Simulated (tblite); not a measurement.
Species: C4H5BrFGe (doublet state).
Numbering: `[F:1][C:2]1=[CH:3][CH2:4][GeH:5][C@H:6]1[Br:7]` (hydrogens: H8 on C3; H9, H10 on C4; H11 on Ge5; H12 on C6)
Bond orders are those of one Lewis drawing.

Computed with GFN2-xTB (tblite), gas phase: L-BFGS steps from a force-field or distance-geometry start until the largest atomic force falls under 0.01 eV/Å.

At the end of the run (lengths in Å): Ge5–C6 2.123, C4–Ge5 2.111, C2=C3 1.352, F1–C2 1.346, C3–H8 1.080, Ge5–H11 1.609, C6–Br7 1.962, C4–Ge5–C6 82.3°, C3–C4–Ge5 95.7°, C2–C6–Ge5 95.3°, C2–C6–Br7 114.5°, F1–C2–C3–C4 -175°, C2–C3–C4–Ge5 38°, C3–C4–Ge5–C6 -43°, H12–C6–C2–F1 10°, H11–Ge5–C4–C3 52°.

**Question.** These geometries were met on the way; a selection of coordinates is given. Order them by energy above the end point, lowest first.
A. Ge5–C6 2.080, C4–Ge5 2.058, C2=C3 1.335, F1–C2 1.346, C3–H8 1.081, Ge5–H11 1.590, C6–Br7 1.979, C4–Ge5–C6 84.9°, C3–C4–Ge5 102.2°, C2–C6–Ge5 101.1°, C2–C6–Br7 109.4°, F1–C2–C3–C4 180°, C2–C3–C4–Ge5 25°, C3–C4–Ge5–C6 -29°, H12–C6–C2–F1 31°, H11–Ge5–C4–C3 69°
B. Ge5–C6 2.102, C4–Ge5 2.085, C2=C3 1.340, F1–C2 1.348, C3–H8 1.078, Ge5–H11 1.600, C6–Br7 1.978, C4–Ge5–C6 86.5°, C3–C4–Ge5 98.5°, C2–C6–Ge5 97.6°, C2–C6–Br7 111.6°, F1–C2–C3–C4 -178°, C2–C3–C4–Ge5 28°, C3–C4–Ge5–C6 -31°, H12–C6–C2–F1 23°, H11–Ge5–C4–C3 67°
C. Ge5–C6 2.107, C4–Ge5 2.100, C2=C3 1.344, F1–C2 1.347, C3–H8 1.079, Ge5–H11 1.604, C6–Br7 1.959, C4–Ge5–C6 84.8°, C3–C4–Ge5 97.7°, C2–C6–Ge5 97.0°, C2–C6–Br7 116.1°, F1–C2–C3–C4 -172°, C2–C3–C4–Ge5 32°, C3–C4–Ge5–C6 -36°, H12–C6–C2–F1 15°, H11–Ge5–C4–C3 61°
D. Ge5–C6 2.011, C4–Ge5 2.008, C2=C3 1.356, F1–C2 1.348, C3–H8 1.076, Ge5–H11 1.568, C6–Br7 1.949, C4–Ge5–C6 88.2°, C3–C4–Ge5 100.5°, C2–C6–Ge5 100.1°, C2–C6–Br7 109.5°, F1–C2–C3–C4 180°, C2–C3–C4–Ge5 24°, C3–C4–Ge5–C6 -30°, H12–C6–C2–F1 36°, H11–Ge5–C4–C3 73°
E. Ge5–C6 1.948, C4–Ge5 1.970, C2=C3 1.259, F1–C2 1.422, C3–H8 1.127, Ge5–H11 1.573, C6–Br7 1.926, C4–Ge5–C6 89.9°, C3–C4–Ge5 98.0°, C2–C6–Ge5 98.2°, C2–C6–Br7 109.9°, F1–C2–C3–C4 180°, C2–C3–C4–Ge5 22°, C3–C4–Ge5–C6 -29°, H12–C6–C2–F1 37°, H11–Ge5–C4–C3 77°

**Answer.** C (0.056 eV), B (0.097 eV), A (0.162 eV), D (0.278 eV), E (0.680 eV).

```tsv
step	E above end (eV)	rms distance from the end, all atoms (Å)	largest force (eV/Å)	rms shift of all bonds from the end (Å)
21	0.056	0.140	0.163	0.006
14	0.097	0.232	0.218	0.013
5	0.162	0.278	0.358	0.023
2	0.278	0.289	1.266	0.047
0	0.680	0.295	5.884	0.077
```

Rows stand in the order of the answer.

The GFN2-xTB geometry optimisation behind this (12 atoms in its input) took 1.1 s (wall time) on one thread of Intel Xeon at 2.5 GHz, with a peak memory of 0.18 GiB. The host was shared with other jobs, which can slow a run.
